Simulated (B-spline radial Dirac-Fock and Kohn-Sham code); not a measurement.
## Scattering functions of Fm¹⁶⁺

System: the Fm¹⁶⁺ ion, [Xe] 4f14 5d10 5f4 6s2.

The run's input, task.json:

```json
{"items": [{
  "Z": 100,
  "q": 16,
  "cfg": [[1, 0, 2], [2, 0, 2], [2, 1, 6], [3, 0, 2], [3, 1, 6], [3, 2, 10], [4, 0, 2], [4, 1, 6], [4, 2, 10], [4, 3, 14], [5, 0, 2], [5, 1, 6], [5, 2, 10], [5, 3, 4], [6, 0, 2]],
  "A": 257,
  "rrms": 5.8852,
  "do": ["scatter"],
  "s": [0.0, 0.04, 0.05, 0.06, 0.08, 0.1, 0.13, 0.16, 0.21, 0.27, 0.34, 0.43, 0.55, 0.7, 0.9, 1.14, 1.45, 1.85, 2.36, 3.0, 3.82, 4.87, 6.2],
  "pz": [0, 0.1, 0.2, 0.3, 0.4, 0.5, 0.6, 0.8, 1.0, 1.2, 1.4, 1.6, 1.8, 2.0, 2.5, 3.0, 4.0, 5.0, 7.0, 10.0, 15.0, 20.0, 30.0, 40.0, 60.0, 100.0],
  "hv_scatter": [1000, 5000, 10000, 17479.3, 30000, 50000, 200000, 500000]
}]}
```

Run with: `python xray_run.py task.json out`

Model: Dirac-Fock densities. Program: a B-spline atomic structure program. f₀ is the Fourier transform of the spherical electron density, S the Waller-Hartree incoherent function, and s = sin θ/λ.

```
s (Å⁻¹)      f₀       S
      0  84.000   0.000
   0.04  83.781   0.209
   0.05  83.659   0.326
   0.06  83.509   0.466
   0.08  83.132   0.818
    0.1  82.653   1.257
   0.13  81.752   2.058
   0.16  80.648   3.000
   0.21  78.411   4.783
   0.27  75.208   7.087
   0.34  71.003   9.773
   0.43  65.314  13.060
   0.55  58.014  17.205
    0.7  50.202  22.148
    0.9  42.300  28.167
   1.14  35.487  34.516
   1.45  28.864  41.131
   1.85  22.298  47.354
   2.36  16.868  53.582
      3  13.463  59.999
   3.82  10.803  65.920
   4.87   7.877  70.605
    6.2   5.656  74.358
```

f₀ starts at the number of electrons, 84, and has fallen to half at s ≈ 0.91 Å⁻¹. The sum of ⟨r²⟩ over the electrons is 18.61 bohr².

Values without a named source are computed, but for edge energies of neutral atoms, which are taken from tables.
